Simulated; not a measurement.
Values are calculated unless marked as measured or tabulated.
Correlation energies from several functionals, in hartree. Species: Au [Xe] 4f14 5d10 6s1; Ar [Ar]; Tb4+ [Xe] 4f7. Level of theory: non-relativistic Kohn-Sham, exchange-only B88, spin-polarised, spherical densities, point nucleus (a radial shooting solver on a logarithmic mesh with Libxc functionals). Every spin shell is full or empty, so the densities are truly spherical. Functionals are evaluated on that one density, not self-consistently.

| functional | Au | Ar | Tb4+ |
|---|---|---|---|
| PW92 | -8.2017 | -1.4227 | -6.2270 |
| PZ | -8.2077 | -1.4207 | -6.2197 |
| Chachiyo | -8.1108 | -1.3968 | -6.1452 |
| PBE | -4.8297 | -0.70271 | -3.5443 |
| P86 | -5.4263 | -0.79863 | -4.0016 |
| PW91 | -5.1797 | -0.76709 | -3.8244 |
| AM05 | -7.7266 | -1.2923 | -5.8384 |
| OP (B88) | -4.1959 | -0.72481 | -3.1728 |
| revTPSS | -4.8680 | -0.72449 | -3.5785 |
| SCAN | -4.8724 | -0.69147 | -3.5678 |
| Tao-Mo | -4.7209 | -0.64844 | -3.4500 |

Time and hardware: 3 timed runs behind this needed 0.15 to 0.33 s of wall time each, on one thread (processor not recorded).
